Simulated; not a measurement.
Cm IV, configuration [Rn] 5f6.5 7p0.5 (fractional occupations, a model configuration).

Method: Dirac Kohn-Sham, PBE, spin-unpolarised, spherical densities, finite nucleus; open shells fill j = l - 1/2 first; Fermi nuclear charge, rms radius 5.8153 fm; computed with a radial shooting solver on a logarithmic mesh with Libxc functionals.

Energy parts (hartree):
total: -31337.8543
kinetic: 39258.9370
electron-nucleus: -81592.5381
Hartree: 11513.0205
exchange-correlation: -517.2737

Orbitals (lengths in bohr, moments of r in powers of bohr):
orbital	occ.	eigenvalue (hartree)	<r>	<1/r>
1s1/2	2	-4718.210	0.01281	132.4
2s1/2	2	-896.6757	0.05290	33.81
2p1/2	2	-867.0689	0.04254	33.83
2p3/2	4	-692.9139	0.05333	23.94
3s1/2	2	-230.2913	0.1380	12.25
3p1/2	2	-216.5384	0.1292	12.17
3p3/2	4	-175.9646	0.1486	9.547
3d3/2	4	-154.0904	0.1278	9.451
3d5/2	6	-146.0615	0.1334	8.946
4s1/2	2	-60.96636	0.2987	5.255
4p1/2	2	-54.63513	0.2961	5.150
4p3/2	4	-43.82988	0.3337	4.251
4d3/2	4	-33.74146	0.3287	4.075
4d5/2	6	-31.78323	0.3397	3.898
4f5/2	6	-18.50129	0.3250	3.647
4f7/2	8	-17.97257	0.3303	3.581
5s1/2	2	-14.66201	0.6142	2.363
5p1/2	2	-12.11457	0.6352	2.253
5p3/2	4	-9.42457	0.7147	1.915
5d3/2	4	-5.67502	0.7891	1.696
5d5/2	6	-5.27259	0.8165	1.627
6s1/2	2	-3.03042	1.337	1.003
6p1/2	2	-2.26340	1.476	0.8979
6p3/2	4	-1.80395	1.697	0.7602
5f5/2	6	-1.26392	1.168	1.131
5f7/2	0.5	-1.21024	1.197	1.103
7p1/2	0.5	-0.71264	3.513	0.3611
7p3/2	0	-0.63272	3.913	0.3224

The highest occupied level is 7p1/2 at -19.392 eV. The density falls to 0.001 e/bohr^3 at r = 3.93 bohr.

Timing: the calculation behind this took 0.23 s (wall time) on one thread (processor not recorded).
